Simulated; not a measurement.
Reactions of C2H9BOSi (`CB(C)O[SiH3]`).

Isolated molecules relaxed with PBE0-D4/def2-TZVP; ΔE leaves out vibrations. CCSD(T)/CBS adds triple-zeta CCSD(T) − MP2 to the extrapolated MP2 energy (def2 sets, frozen cores). This one scheme is used for every species. One conformer a species, not always the lowest.

| reaction | MP2/CBS(def2) (kJ/mol) |
| --- | --- |
| `CB(C)O[SiH3]` + H–F → `CB(C)F` + `O[SiH3]` | -9 |
| `CB(C)O[SiH3]` + `S[SiH](Cl)Cl` → `CB(Cl)O[SiH3]` + `C[SiH](S)Cl` | -12 |
| `CB(C)O[SiH3]` + HCl → `CB(Cl)O[SiH3]` + CH₄ | -109 |
| `CB(C)O[SiH3]` → `B[SiH](C)CO` | 396 |
| `CB(C)O[SiH3]` + `C=C=C` → `C=C=C[SiH3]` + `CB(C)O` | 68 |
| `CB(C)O[SiH3]` + H₂S → `CB(S)O[SiH3]` + CH₄ | -80 |
| `CB(C)O[SiH3]` + CH₃SH → `CSB(C)C` + `O[SiH3]` | 35 |
| `CB(C)O[SiH3]` → `CCBO[SiH3]` | 59 |
| `CB(C)O[SiH3]` + `BNCC` → `BN([SiH3])CC` + `CB(C)O` | 45 |
| `CB(C)O[SiH3]` → `CB(C)O` + `[SiH2]` | 339 |

Problem. Give the CCSD(T)/CBS values in the same order. (An estimate is asked.)

Solution. The program gave: -11, -12, -103, 384, 70, -75, 41, 58, 47, 317 kJ/mol.

Largest T1 diagnostic: 0.014, for `[SiH2]`.

Wall-clock times of runs on species here (2 to 15 atoms): PBE0-D4/def2-TZVP relaxation (21 runs), 0.6 s to 5 min each; PBE0-D4/def2-TZVP vibrational analysis (21 runs), 0.9 s to 7.2 min each. They ran on 2 to 4 threads of various AMD EPYC, Arm Neoverse and Intel Xeon processors (where recorded). Some hosts were shared with other jobs. The program was a development build.
